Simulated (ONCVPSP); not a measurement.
Transferability test, ONCV potential for fermium (Fm)

* Element: Fm
* Generator: ONCVPSP 4.0.1
* Type: optimised norm-conserving Vanderbilt (ONCV)
* Functional: LDA (Perdew-Wang 92)
* Relativity: scalar-relativistic
* Frozen core: [Xe] 4f14 5d10
* Valence charge: 22
* Reference configuration: 5f12 6s2 6p6 7s2
* Partial waves: 6s+7s: rc 2.00 bohr, ncon 5, nbas 9, qcut 6.8 1/bohr, 2 projectors; 6p: rc 2.40 bohr, ncon 4, nbas 9, qcut 6.2 1/bohr, 3 projectors, debl 3.2 Ha; d scattering state at 0.09 Ha: rc 1.95 bohr, ncon 4, nbas 7, qcut 4.8 1/bohr, 1 projector; 5f: rc 1.30 bohr, ncon 5, nbas 10, qcut 13.4 1/bohr, 2 projectors, debl 2.3 Ha
* Local potential: polynomial inside 0.90 bohr (lpopt 5, dvloc0 1 Ha)
* Core correction: Teter function, fcfact 6, rcfact 1.1

In the d channel the program set the typed energies aside and used 0.050 Ha.

Energies are relative to the spin-unpolarised reference configuration 5f12 6s2 6p6 7s2; without spin polarisation the order of configurations can differ from experiment.

Q: Give the all-electron excitation energy and the error of the potential for: 5f12 6s2 6p6 7s1; 5f12 6s2 6p6 7s0; 5f11 6s2 6p6 7s0; 5f11 6s2 6p6 6d1 7s2.

A:

```
valence configuration  charge  ΔE all-electron (eV)  error AE − PS (meV)
     5f12 6s2 6p6 7s1      +1                 7.006                 -5.3
     5f12 6s2 6p6 7s0      +2                19.898                  -15
     5f11 6s2 6p6 7s0      +3                47.331                  +54
 5f11 6s2 6p6 6d1 7s2       0                 6.320                  +44
```

Note: ghosts flagged at negative energy: s at -551.0 eV, p at -40.2 eV, d at -71.5 eV, f at -221.1 eV; no localised positive-energy state flagged. A true bound ghost makes a file unfit for plane-wave use.

Timing: the ONCVPSP run behind this took 6.3 s (wall time) on one thread (processor not recorded).
